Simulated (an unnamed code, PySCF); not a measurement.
BF2, charge +1, singlet, geometry from GFN2-xTB (a state made from the parent by changing its charge), with bond 1-2 at 2.4 times its length. Base run: CASSCF(4,6)/def2-SVP run with PySCF.

Input for PySCF:
```python
from pyscf import gto, scf, mcscf
import numpy

mol = gto.M(
    atom='''
F     0.000000    0.000000   -2.925499
B     0.000000    0.000000    0.000000
F     0.000000    0.000000    1.218958
''',
    basis='def2-svp',
    charge=1,
    spin=0,
    verbose=4,
)

mf = scf.RHF(mol)
mf.kernel()
mc = mcscf.CASSCF(mf, 6, 4)
mc.fix_spin_(ss=0.0)
mc.kernel()
occ = numpy.linalg.eigvalsh(mc.fcisolver.make_rdm1(mc.ci, mc.ncas, mc.nelecas))[::-1]
ss = mc.fcisolver.spin_square(mc.ci, mc.ncas, mc.nelecas)[0]
print('natural occupations', occ.round(4), ' <S^2>', round(ss, 4))
```

Programs used: unnamed code, PySCF; a row that names a program was run with it.

Each row names what was changed in the base input (with any setting that the change needs).

| change | ΔE vs base (kcal/mol) | natural occupations | <S^2> of the state | outcome |
|---|---|---|---|---|
| base | 0.000 | 1.99 1.01 0.98 0.01 0.00 0.00 | 0.00 | converged |
| conv_tol = 1e-5 | [?] | [?] | 0.00 | converged |
| active space = 8 electrons, 6 orbitals | - | - | - | not converged |
| active space = 2 electrons, 2 orbitals | 17.29 | 1.20 0.80 | 0.00 | converged |
| state_average = 2 states | 2.28 | - | - | converged |
| orbitals = fixed (CASCI) | 30.89 | 2.00 1.26 0.74 0.00 0.00 0.00 | 0.00 | converged |
| active space = 8 electrons, 9 orbitals | -27.96 | 1.99 1.99 1.99 1.00 0.99 0.01 0.01 0.01 0.00 | 0.00 | converged |
| orbitals = fixed (CASCI); correction = SC-NEVPT2 | [?] | 2.00 1.26 0.74 0.00 0.00 0.00 | 0.00 | converged |
| active space = 8 electrons, 8 orbitals | [?] | [?] | 0.00 | converged |
| code = unnamed | -0.002 | - | - | converged |
| fix_spin_ = off | 0.187 | 1.99 1.00 1.00 0.01 0.00 0.00 | 2.00 | converged |

Task: Fill in the missing entries.

Result: 
- conv_tol = 1e-5, ΔE vs base (kcal/mol): 4.62
- conv_tol = 1e-5, natural occupations: 1.99 1.22 0.78 0.01 0.00 0.00
- orbitals = fixed (CASCI); correction = SC-NEVPT2, ΔE vs base (kcal/mol): -208.4
- active space = 8 electrons, 8 orbitals, ΔE vs base (kcal/mol): -49.36
- active space = 8 electrons, 8 orbitals, natural occupations: 1.98 1.98 1.98 1.20 0.80 0.02 0.02 0.02

Active orbitals are taken around the Fermi level unless the row says otherwise; CASSCF can end in different local minima, and two programs can end on different orbitals. Here the conv_tol = 1e-5 run stopped on a different, higher solution than the base run, and the run with 8 electrons in 9 orbitals did not reach the lowest solution of its active space. The active-space rows do not all share the base run's solution, so their ΔE is not an effect of size alone. State-averaged rows give the lowest state.
